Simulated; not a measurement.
Reactions of CH4OSSi (`OC1[SiH2]S1`).

Program: an electronic-structure code. Geometries: PBE0-D4/def2-TZVP. ΔE: electronic, gas phase. CBS: MP2 limit from def2 TZ/QZ plus the TZ coupled-cluster correction, frozen cores. This one scheme is used for every species, atoms too. DFT in def2-TZVPP. Open shells (•) are unrestricted, without spin–orbit coupling. Spin–orbit coupling would lower the free atoms: a little for C, O, S, Si. Each species was taken in one conformer, which may not be the lowest.

| reaction | PBE-D4 (eV) | PBE0-D4 (eV) | CCSD(T)/CBS(def2) (eV) |
| --- | --- | --- | --- |
| `OC1[SiH2]S1` + silanol → `[SiH3]OC1[SiH2]S1` + H₂O | 0.05 | 0.05 | 0.01 |
| `OC1[SiH2]S1` + NH₃ → `NC1[SiH2]S1` + H₂O | -0.26 | -0.26 | -0.27 |
| `OC1[SiH2]S1` → `C1O[SiH2]S1` | -1.16 | -1.28 | -1.38 |
| `OC1[SiH2]S1` → C• + 4 H• + O• + S• + Si• | 29.07 | 28.40 | 28.39 |
| `OC1[SiH2]S1` → `O[SiH2]C=S` | -0.71 | -0.72 | -1.02 |

Largest T1 diagnostic: 0.015, for `O[SiH2]C=S`.

Wall times of runs on species here: PBE0-D4/def2-TZVP vibrational analysis (7 runs), 0.8 s to 2.7 min each. They ran on 2 threads of various AMD EPYC, Arm Neoverse and Intel Xeon processors (where recorded). Some shared hosts; development build.
